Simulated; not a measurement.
Basis-set extrapolation for `CS(=O)(=O)c1ccccc1` (PBE0-D4/def2-TZVP geometry, frozen core). Multiplicity 1, RHF reference.

|  | def2-TZVPP | def2-QZVPP |
| --- | --- | --- |
| HF | -817.139216 | -817.171133 |
| MP2 correlation | -1.775511 | -1.903042 |
| CCSD(T) correlation | -1.893220 | not run |

Energies in hartree. Use E(X) = E(∞) + A·exp(−7.88·√X) for Hartree–Fock and E(X) = E(∞) + B·X^(−2.97) for correlation, with X = 3 and 4, and add CCSD(T) minus MP2 of the smaller set to the MP2 limit.

Q: What is the CCSD(T) energy at the basis-set limit?

A: HF limit: -817.171133 + (-0.031917) × 0.13774 = -817.17553. MP2 limit: -1.903042 + (-0.127531) × 0.74074 = -1.99751. Higher-order term: -1.893220 − (-1.775511) = -0.11771. Total: -819.29075 hartree, 678.2 kJ/mol below CCSD(T)/def2-TZVPP.

Wall-clock time of a run on this molecule: CCSD(T)/def2-TZVPP single point, 21 s. It ran on one NVIDIA H100 GPU, with 4 threads of AMD EPYC 7R13. Shared host and GPU; development build.
